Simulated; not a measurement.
Values are calculated unless marked as measured or tabulated.
Tc II, 42 electrons, occupied as [Kr] 4d5 5s1 (the NIST ground configuration). Code: a radial shooting solver on a logarithmic mesh with Libxc functionals. Model: scalar-relativistic Kohn-Sham, PBE, spin-polarised, spherical densities, point nucleus; open shells are filled with parallel spins first (spin-orbit coupling, left out, can overturn this in heavy ions).

Normalised radial functions P(r) = r R(r), r in bohr:

```
   r/bohr * 4s down, o 4d up, + 5s up (the largest magnitude, 1.13, reaches the edge; | marks zero, & curves that meet)
 0.005644                             o+  *
 0.007527                             o+  *
  0.00996                             o +  *
  0.01328                             o +   *
  0.01772                             o +   *
  0.02363                             o +  *
  0.03127                             o+ *
   0.0417                             &o
  0.05562                         *  +|o
  0.07418                     *    +  | o
  0.09894                   *      +  |   o
   0.1309                      *    + |     o
   0.1746                             &       o
   0.2329                             |  +     o*
   0.3106                             |    +   o     *
    0.411                             |  + o   *
   0.5481                       *  +o |
   0.7311       *          o   +      |
   0.9751  *         o         +      |
    1.301         &                   |+
    1.721            o      *         |         +
    2.295                 o        *  |              +
    3.061                      o     *|              +
    4.083                          o  *         +
    5.402                            o*   +
    7.205                             &+
     9.61                             &
```

4s down: eigenvalue -78.611 eV, 3 radial nodes at r = 0.0434, 0.174, 0.496 bohr, <r> = 1.05 bohr, 90 % of the charge inside 1.53 bohr. 4d up: eigenvalue -15.323 eV, 1 radial node at r = 0.504 bohr, <r> = 1.66 bohr, 90 % of the charge inside 2.63 bohr. 5s up: eigenvalue -12.157 eV, 4 radial nodes at r = 0.0433, 0.174, 0.482, 1.28 bohr, <r> = 2.97 bohr, 90 % of the charge inside 4.34 bohr.

Run time: the run behind this took 0.18 s of wall time on one thread (processor not recorded).
